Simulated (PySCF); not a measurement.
Intended: C$_{3}$H$_{9}$FSi, singlet, geometry from GFN2-xTB, PySCF with PBE0/6-31G.

Input for PySCF:
```python
from pyscf import gto, scf, dft

mol = gto.M(
    atom='''
Si    0.98344795   -0.48385720    0.05591295
F     2.39591589    0.09738130   -0.46848746
C    -0.30072375    0.88068690   -0.24090346
C    -1.62136418    0.69437175    0.50509836
C    -2.35070158   -0.57570849    0.08876617
H     0.78028706   -1.68483745   -0.74318927
H     1.20201134   -0.75349245    1.47100229
H     0.13506407    1.83841344    0.05641099
H    -0.51123595    0.96284002   -1.31040407
H    -2.26801658    1.55490592    0.31136161
H    -1.43103789    0.66420644    1.58024836
H    -1.76853958   -1.45563613    0.35264126
H    -3.31697804   -0.64107507    0.58423513
H    -2.51633187   -0.58385676   -0.98646673
''',
    basis='6-31g',
    verbose=4,
)

mf = dft.RKS(mol)
mf.xc = '0.25*HF + PBE, PBE'
mf.kernel()
```

It wrote (shortened):

```
PySCF version 2.14.0

[INPUT] verbose = 4
[INPUT] num. atoms = 14
[INPUT] num. electrons = 50
[INPUT] charge = 0
[INPUT] spin (= nelec alpha-beta = 2S) = 0
[INPUT] symmetry False subgroup None
[INPUT] Mole.unit = angstrom
[INPUT] Symbol           X                Y                Z      unit          X                Y                Z       unit  Magmom
[...]
nuclear repulsion = 238.943464226786
number of shells = 45
number of NR pGTOs = 170
number of NR cGTOs = 67
basis = 6-31g
ecp = {}

******** <class 'pyscf.dft.rks.RKS'> ********
method = RKS
initial guess = minao
damping factor = 0
level_shift factor = 0
DIIS = <class 'pyscf.scf.diis.CDIIS'>
diis_start_cycle = 1
diis_space = 8
diis_damp = 0
SCF conv_tol = 1e-09
SCF conv_tol_grad = None
SCF max_cycles = 50
direct_scf = True
direct_scf_tol = 1e-13
XC library pyscf.dft.libxc version 7.1.2
    S. Lehtola, C. Steigemann, M. J. T. Oliveira, and M. A. L. Marques,  SoftwareX 7, 1–5 (2018)
XC functionals = 0.25*HF + PBE, PBE
    J. P. Perdew, K. Burke, and M. Ernzerhof,  Phys. Rev. Lett. 77, 3865 (1996)
    J. P. Perdew, K. Burke, and M. Ernzerhof,  Phys. Rev. Lett. 78, 1396 (1997)
    J. P. Perdew, K. Burke, and M. Ernzerhof,  Phys. Rev. Lett. 77, 3865 (1996)
    J. P. Perdew, K. Burke, and M. Ernzerhof,  Phys. Rev. Lett. 78, 1396 (1997)
radial grids:
    Treutler-Ahlrichs [JCP 102, 346 (1995); DOI:10.1063/1.469408] (M4) radial grids

becke partition: Becke, JCP 88, 2547 (1988); DOI:10.1063/1.454033
pruning grids: <function nwchem_prune>
grids dens level: 3
symmetrized grids: False
atomic radii adjust function: <function treutler_atomic_radii_adjust>
small_rho_cutoff = 0
Set gradient conv threshold to 3.16228e-05
Initial guess from minao.
tot grids = 164072
init E= -521.027243073972
[...]
cycle= 1 E= -520.756918234246  delta_E= 0.27  |g|= 0.998  |ddm|= 3.13
[...]
cycle= 2 E= -520.621511245505  delta_E= 0.135  |g|= 1.35  |ddm|= 1.96
[...]
cycle= 3 E= -520.950767142153  delta_E= -0.329  |g|= 0.114  |ddm|= 1.24
[...]
cycle= 4 E= -520.953492062482  delta_E= -0.00272  |g|= 0.0404  |ddm|= 0.144
[...]
cycle= 5 E= -520.953910312238  delta_E= -0.000418  |g|= 0.00423  |ddm|= 0.0399
[...]
cycle= 6 E= -520.953914707906  delta_E= -4.4e-06  |g|= 0.0016  |ddm|= 0.00582
[...]
cycle= 7 E= -520.953915376992  delta_E= -6.69e-07  |g|= 0.000122  |ddm|= 0.00157
[...]
cycle= 8 E= -520.953915382443  delta_E= -5.45e-09  |g|= 3.72e-05  |ddm|= 0.000252
[...]
cycle= 9 E= -520.953915382781  delta_E= -3.37e-10  |g|= 1.52e-05  |ddm|= 4.8e-05
[...]
Extra cycle  E= -520.953915382777  delta_E= 3.3e-12  |g|= 1.59e-05  |ddm|= 2.82e-05
converged SCF energy = -520.953915382777
```

Task: Diagnose this run.

Result: The exchange weights add up to more than one. The run ends without an error, but with the wrong result: -520.95392 Eh against -508.64368 Eh for the correct input (-12.31 Eh). Signs: functional in use 0.25*HF + PBE, PBE in place of pbe0. Mend: '0.25*HF + 0.75*PBE, PBE'.
```diff
 mf = dft.RKS(mol)
-mf.xc = '0.25*HF + PBE, PBE'
+mf.xc = 'pbe0'
 mf.kernel()
```
